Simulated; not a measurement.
At XXXII, 54 electrons, occupied as [Kr] 4d10 4f8. Calculated with a radial shooting solver on a logarithmic mesh with Libxc functionals: non-relativistic Kohn-Sham, LDA (Slater exchange, Perdew-Wang correlation), spin-unpolarised, spherical densities, point nucleus; relativity is left out, which matters for an element this heavy.

Radial electron density D(r) = 4 pi r^2 rho(r):

| r (bohr) | D(r) (e/bohr) |
|---|---|
| 0.0005925 | 1.759 |
| 0.0006681 | 2.208 |
| 0.0007532 | 2.767 |
| 0.0008561 | 3.512 |
| 0.0009653 | 4.383 |
| 0.001088 | 5.456 |
| 0.001227 | 6.774 |
| 0.001384 | 8.386 |
| 0.00156 | 10.35 |
| 0.001773 | 12.89 |
| 0.001999 | 15.77 |
| 0.002254 | 19.20 |
| 0.002541 | 23.24 |
| 0.002865 | 27.97 |
| 0.00323 | 33.42 |
| 0.003672 | 40.07 |
| 0.00414 | 47.06 |
| 0.004668 | 54.73 |
| 0.005263 | 62.94 |
| 0.005934 | 71.49 |
| 0.00669 | 80.08 |
| 0.007604 | 88.88 |
| 0.008573 | 96.31 |
| 0.009666 | 102.5 |
| 0.0109 | 106.9 |
| 0.01229 | 109.3 |
| 0.01397 | 109.6 |
| 0.01575 | 108.1 |
| 0.01775 | 105.4 |
| 0.02002 | 102.6 |
| 0.02257 | 101.1 |
| 0.02545 | 102.3 |
| 0.02892 | 107.4 |
| 0.03261 | 116.1 |
| 0.03677 | 127.6 |
| 0.04146 | 139.8 |
| 0.04674 | 149.8 |
| 0.0527 | 155.1 |
| 0.0599 | 153.9 |
| 0.06753 | 147.2 |
| 0.07614 | 138.4 |
| 0.08585 | 131.6 |
| 0.0968 | 130.5 |
| 0.11 | 135.8 |
| 0.124 | 142.9 |
| 0.1399 | 145.7 |
| 0.1577 | 139.0 |
| 0.1778 | 122.7 |
| 0.2005 | 102.3 |
| 0.2278 | 85.67 |
| 0.2569 | 80.64 |
| 0.2896 | 84.37 |
| 0.3266 | 89.45 |
| 0.3682 | 87.77 |
| 0.4151 | 75.94 |
| 0.4718 | 55.27 |
| 0.532 | 34.77 |
| 0.5998 | 18.43 |
| 0.6763 | 8.137 |
| 0.7625 | 2.950 |
| 0.8597 | 0.8650 |
| 0.9771 | 0.1812 |
| 1.102 | 0.03229 |
| 1.242 | 0.004365 |

D(r) has 4 maxima, at r = 0.0133, 0.0549, 0.138, 0.340 bohr, and minima at 0.0229, 0.0930, 0.257 bohr, inside which lie 1.92, 11.50, 30.67 electrons.

Run time: the calculation behind this needed 0.1 s (wall time) on one thread (processor not recorded).
